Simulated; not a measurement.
Polarisability of the radium ion Ra+, [Rn] 7s1, at imaginary frequency. Calculated with a radial shooting solver on a logarithmic mesh with Libxc functionals: scalar-relativistic Kohn-Sham, PBE, spin-unpolarised, spherical densities, finite nucleus; Fermi nuclear charge, rms radius 5.7211 fm. Response by self-consistent Sternheimer equations with the Hartree and adiabatic LDA kernel, the relativistic mass of each level held fixed and spin-orbit coupling left out.

w (hartree)  alpha1(iw) (bohr^3)  alpha2(iw) (bohr^5)
0.00266                    98.86                 2659
0.0143                     97.63                 2550
0.0360                     91.38                 2106
0.0697                     76.21                 1452
0.118                      55.29                944.8
0.186                      36.97                615.1
0.280                      24.74                393.2
0.413                      17.07                244.1
0.605                      11.82                147.3
0.892                      7.811                85.33
1.35                       4.760                45.98
2.12                       2.632                22.05
3.59                       1.272                8.874
6.94                      0.4727                2.697
17.5                      0.1086               0.4687

Static values: alpha1 = 98.91 bohr^3 (14.66 angstrom^3; uncoupled 138.2), alpha2 = 2663 bohr^5, alpha3 = 35930 bohr^7. C6 = 1111, C8 = 110000, triple-dipole C9 = 74010 atomic units. One-pole (London) frequency 4 C6 / (3 alpha1^2) = 0.151 hartree, against 0.283 for minus the highest occupied eigenvalue.

Cost: the run behind this took 1.6 s of wall time on one thread (processor not recorded).
